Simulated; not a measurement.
Reactions of C₂H₄Cl₄Si₂, SMILES `Cl[SiH2]C=C[Si](Cl)(Cl)Cl`.

Calculated with an electronic-structure code (gas phase, PBE0-D4/def2-TZVP geometries, no zero-point term in ΔE). CCSD(T)/CBS is the MP2 limit (def2-TZVPP, def2-QZVPP) plus CCSD(T) − MP2 in def2-TZVPP, frozen cores. This one scheme is used for every species. Double bonds are as drawn, so ΔE can hold a change between cis and trans. For Ge outer-core shells are correlated without core-valence functions, which leaves a few kJ/mol of doubt a bond. Scalar relativity is left out up to krypton. Each species was taken in one conformer, which may not be the lowest.

Q: Order these by ΔE at CCSD(T)/CBS, lowest first. (Best estimate.)
A. `Cl[SiH2]/C=C\[Si](Cl)(Cl)Cl` + `OBS` → `OB(S)[SiH2]Cl` + `C=C[Si](Cl)(Cl)Cl`
B. `Cl[SiH2]/C=C\[Si](Cl)(Cl)Cl` + `N[Si](F)(F)Cl` → `F[Si](F)(Cl)N[SiH2]Cl` + `C=C[Si](Cl)(Cl)Cl`
C. `Cl[SiH2]/C=C\[Si](Cl)(Cl)Cl` + H₂S → `S[Si](Cl)(Cl)Cl` + `C=C[SiH2]Cl`
D. `Cl[SiH2]/C=C\[Si](Cl)(Cl)Cl` + `[OH][GeH3]` → `Cl[SiH2][O][GeH3]` + `C=C[Si](Cl)(Cl)Cl`
E. `Cl[SiH2]/C=C\[Si](Cl)(Cl)Cl` + `N[SiH2][SiH3]` → `[SiH3][SiH2]N[SiH2]Cl` + `C=C[Si](Cl)(Cl)Cl`

A: D (-31.8 kcal/mol), E (-20.3 kcal/mol), B (-18.3 kcal/mol), C (-13.7 kcal/mol), A (+2.8 kcal/mol).

Largest T1 diagnostic: 0.013, for `OBS`.

Wall times of runs on species here: PBE0-D4/def2-TZVP vibrational analysis (9 runs), 2.9 s to 7.6 min each. They ran on 2 to 4 threads of various Arm Neoverse and Intel Xeon processors (where recorded), plus one NVIDIA H100 GPU for one of the runs. Some shared hosts and GPUs; development build.
